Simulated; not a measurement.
Results of a calculation; reference values are marked as such.
Task: Species: At-. Configuration: [Rn]. Code: a radial shooting solver on a logarithmic mesh with Libxc functionals. Model: scalar-relativistic Kohn-Sham, PBE, spin-polarised, spherical densities, finite nucleus; Fermi nuclear charge, rms radius 5.5391 fm; Watson sphere of charge +1.03 and radius 3.12 bohr. Some entries of the table are withheld. Estimate them.

orbital  occ.  eigenvalue (eV)  <r> (bohr)
1s          2        -95856.22         (1)
2s          2        -17378.84     0.06431
2p          6        -14787.08     0.05883
3s          2        -4239.768      0.1659
3p          6        -3504.040      0.1685
3d         10        -2786.243      0.1528
4s          2        -997.8931      0.3633
4p          6        -756.8287         (2)
4d         10        -487.8929      0.4064
4f         14              (3)      0.4177
5s          2        -185.5546      0.7889
5p          6        -116.0664      0.8952
5d         10         -38.9136       1.125
6s          2         -19.1941       1.984
6p          6              (4)       2.690

Result: 
(1) 1s <r> (bohr): 0.01529
(2) 4p <r> (bohr): 0.3884
(3) 4f eigenvalue (eV): -193.6896
(4) 6p eigenvalue (eV): -7.0209

Run time: the run behind this took 0.37 s of wall time on one thread (processor not recorded).
